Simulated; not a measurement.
A set of 12 reactions (substitution), with CCSD(T)/CBS values in kJ/mol:

| reaction | ΔE |
| --- | --- |
| `FCC(F)(F)C(F)(F)C(F)F` + H–F → `FC(F)C(F)(F)F` + `FCC(F)F` | -5.1 |
| `CN[CH2][SnH3]` + `[BH2][GeH2][OH]` → `[BH2][GeH2][O]C` + `N[CH2][SnH3]` | 29.7 |
| `C=[C](F)[InH][CH3]` + `NC(O)O` → `CNC(O)O` + `C=[C](F)[InH2]` | 66.5 |
| `C=CCC(F)S` + `BN` → `BNC(F)S` + `C=CC` | 25.1 |
| `C/C=C(/C)F` + `COB(O)S` → `COB(S)OC` + `C/C=C\F` | 76.5 |
| `OCBBr` + `N#CO` → `N#COCO` + `BBr` | 53.4 |
| `F[CH](F)[GeH2][SiH3]` + HI → `FC(F)I` + `[SiH3][GeH3]` | 19.0 |
| `C[Se][SiH2]O` + `O[Si@@H](Cl)[Si@@H](O)Cl` → `CO[Si@H](Cl)[Si@H](O)Cl` + `O[SiH2][SeH]` | 42.4 |
| `CC1(Cl)CB1F` + `O[SiH2][SeH]` → `C[Se][SiH2]O` + `FB1CC1Cl` | 23.9 |
| `C=N/C=C/CF` + `C=C(O)O` → `C=C(O)OCF` + `C=CN=C` | 32.1 |
| `CCCCCCCCC` + `OBF` → `CCOBF` + `CCCCCCC` | 31.6 |
| `CCC` + `C[O][Sn]([OH])([O]C)[O]C` → `C[O][Sn]([O]C)([O]C)[O]C` + `CC` | 62.2 |

Calculated with an electronic-structure code (gas phase, PBE0-D4/def2-TZVP geometries, no zero-point term in ΔE). CCSD(T)/CBS adds triple-zeta CCSD(T) − MP2 to the extrapolated MP2 energy (def2 sets, frozen cores). This one scheme is used for every species. Double bonds are as drawn, so ΔE can hold a change between cis and trans. Functionals use def2-TZVPP. B3LYP here is the variant with VWN-RPA as its local correlation; programs differ in this. def2 core potentials past Kr. For Br, Ge, I, In, Se, Sn outer-core shells are correlated without core-valence functions, which leaves a few kJ/mol of doubt a bond. Scalar relativity is left out up to krypton. One conformer a species, not always the lowest.

**Question.** Give the mean, mean absolute and largest difference (level minus CCSD(T)/CBS, kJ/mol) for: B3LYP-D4, ωB97X-V, ωB97M-V, B2PLYP, PBE0, B3LYP, HF/def2-TZVPP, MP2/def2-TZVPP, CCSD/def2-TZVPP, CCSD(T)/def2-TZVPP, HF/def2-QZVPP, SCS-MP2/def2-QZVPP, HF/CBS(def2), CCSD/CBS(def2). (Estimate.)

**Answer.** The program gave:
| level | mean | mean absolute | largest |
| --- | --- | --- | --- |
| B3LYP-D4 | -6.0 | 6.0 | -14.5 |
| ωB97X-V | -4.6 | 5.0 | -11.5 |
| ωB97M-V | -2.4 | 2.7 | -8.9 |
| B2PLYP | -5.2 | 5.2 | -18.6 |
| PBE0 | -3.9 | 5.2 | -21.1 |
| B3LYP | -8.5 | 8.6 | -28.3 |
| HF/def2-TZVPP | -12.8 | 13.7 | -42.2 |
| MP2/def2-TZVPP | 2.1 | 2.6 | 5.7 |
| CCSD/def2-TZVPP | -2.4 | 3.5 | -9.4 |
| CCSD(T)/def2-TZVPP | -1.8 | 2.5 | -5.4 |
| HF/def2-QZVPP | -13.1 | 13.8 | -42.6 |
| SCS-MP2/def2-QZVPP | -1.3 | 1.7 | -6.4 |
| HF/CBS(def2) | -13.2 | 13.8 | -42.6 |
| CCSD/CBS(def2) | -0.6 | 1.2 | -4.3 |

The largest T1 diagnostic in the set is 0.014, for `N#CO` (customary mark 0.02).

CCSD(T)/CBS is a level of theory with its own doubt, and the functionals carry their triple-zeta basis error, so these figures describe this set and don't rank the functionals.

Wall-clock times of runs on species here (2 to 29 atoms): PBE0-D4/def2-TZVPP single point (46 runs), 0.15 to 13 s each on 2 to 4 threads, plus one NVIDIA H100 GPU for 9 of the runs; wB97X-V/def2-TZVPP single point (46 runs), 0.4 to 14 s each on 2 to 4 threads, plus one NVIDIA H100 GPU for 9 of the runs; PBE0-D4/def2-TZVP relaxation (46 runs), 0.76 to 85 s each on 2 to 4 threads, plus one NVIDIA H100 GPU for 11 of the runs; PBE0-D4/def2-TZVP vibrational analysis (28 runs), 1.2 s to 3.2 min each on 2 to 4 threads, plus one NVIDIA H100 GPU for one of the runs. They ran on various AMD EPYC, Arm Neoverse and Intel Xeon processors (where recorded). Some hosts and some GPUs were shared, so the times are rough. The program was a development build.
